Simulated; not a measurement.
The numbers below are computed, except where a source is named.
Species: Cf V. Configuration: [Rn] 5f8. Code: a radial shooting solver on a logarithmic mesh with Libxc functionals. Model: Dirac Kohn-Sham, BLYP, spin-unpolarised, spherical densities, point nucleus; open shells are shared between the two j in proportion to 2j + 1; speed of light set to 685.18 atomic units (5 times the physical value, a model run).

Normalised radial functions P(r) = r R(r) (large component), r in bohr:

```
   r/bohr * 5d3/2 (the largest magnitude, 1.31, reaches the edge; | marks zero)
 0.000686                             *
 0.000915                             *
  0.00123                             *
 0.001641                             *
 0.002206                             *
 0.002966                             *
 0.003956                             *
 0.005318                             *
 0.007093                             *
 0.009537                             *
  0.01282                             *
   0.0171                             |*
  0.02299                             | *
  0.03067                             |  *
  0.04123                             |     *
  0.05543                             |        *
  0.07393                             |          *
   0.0994                             |         *
   0.1326                             |   *
   0.1782                     *       |
   0.2396             *               |
   0.3196                  *          |
   0.4297                             |      *
   0.5731                             |                       *
   0.7706                             |                          *
    1.036                             |                 *
    1.382                             |      *
    1.858                             | *
    2.478                             *
    3.331                             *
    4.479                             *
```

5d3/2: eigenvalue -178.52 eV, 2 radial nodes at r = 0.147, 0.389 bohr, <r> = 0.770 bohr, 90 % of the charge inside 1.11 bohr.

The run behind this took 0.2 s (wall time) on one thread (processor not recorded).
